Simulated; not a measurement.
System: CH$_{5}$OSi, charge 0, doublet. CH5OSi (SMILES C[SiH]O, doublet).
B3LYP-D3(BJ)/def2-TZVP minimum from the program:
```
Si
O 1 1.6630
H 2 0.9607 1 117.95
H 1 1.4886 2 104.13 3 176.71
C 1 1.8831 4 110.53 2 120.26
H 5 1.0914 1 111.88 4 179.34
H 5 1.0922 6 107.89 1 121.25
H 5 1.0941 6 108.40 7 117.20
```
Charge 0, spin multiplicity 2.

Property: atomisation energy (electronic, to ground-state atoms), in kcal/mol. Open shells are spin-unrestricted; no spin-orbit coupling. CBS(X,Y): correlation extrapolated as X^-3, Hartree-Fock from the larger set. A bracket is a step between two methods taken in the basis named. Functionals run without relativity, which enters their misses. Double hybrids freeze cores in their MP2 part. '+ core + X2C': CCSD(T) terms for core correlation (cc-pwCVTZ, 1s frozen past Ne) and scalar relativity (cc-pVTZ-DK). For partners of very few electrons the exact lower level stands in for a higher one.

Compared with CCSD(T)/CBS(cc-pV(T+d)Z,cc-pV(Q+d)Z) + [CCSDT(Q) - CCSD(T)]/cc-pV(D+d)Z + core + X2C: 671.4 kcal/mol.

Q: Rank these levels by how close they come to it, closest first: r2SCANh/def2-TZVPD; CAM-B3LYP/def2-TZVPD; PBE0/def2-TZVPD; B2GP-PLYP/def2-TZVPD.

A: CAM-B3LYP/def2-TZVPD (669.6 kcal/mol, difference -1.8), r2SCANh/def2-TZVPD (667.5 kcal/mol, difference -3.9), PBE0/def2-TZVPD (663.6 kcal/mol, difference -7.8), B2GP-PLYP/def2-TZVPD (658.3 kcal/mol, difference -13.1)
